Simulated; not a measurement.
**Which isomer of CH6LiSbSi gives these data?**

These gas-phase data were calculated for one isomer of CH6LiSbSi at PBE0-D3(BJ)/def2-SVP (harmonic, unscaled wavenumbers; equilibrium rotational constants with average atomic masses):

* rotational constants: 5.687, 1.8, 1.455 GHz
* all wavenumbers above 1500 cm⁻¹: 3202, 3187, 3070, 2124, 2115, 1907

Candidates:

(1) `[Li][Si@H](C)[SbH2]`, a singlet
(2) `[Li][SiH2][SbH][CH3]`, a singlet

Question: Assign the data to one candidate and say why.

Answer: Candidate (2). 2 modes lie between 2000 and 2380 cm⁻¹, one for each Si–H bond, while (1) has 1.

The same quantities for all candidates:

```tsv
	rotational constants (GHz)	wavenumbers above 1500 cm⁻¹	E above the lowest, PBE0-D3(BJ)/def2-SVP (kcal/mol)
(1)	5.432, 1.527, 1.282	3158, 3147, 3045, 2106, 1926, 1920	0.0
(2)	5.687, 1.8, 1.455	3202, 3187, 3070, 2124, 2115, 1907	3.7
```

Each candidate is one conformer. Atoms past krypton carry core potentials. Programs: an electronic-structure code.

Cost: 4 timed runs behind this (inputs of 10 atoms) took 15 to 99 s of wall time each, on 2 threads of Arm Neoverse V2. The hosts were shared, so the times are rough. The program was a development build.
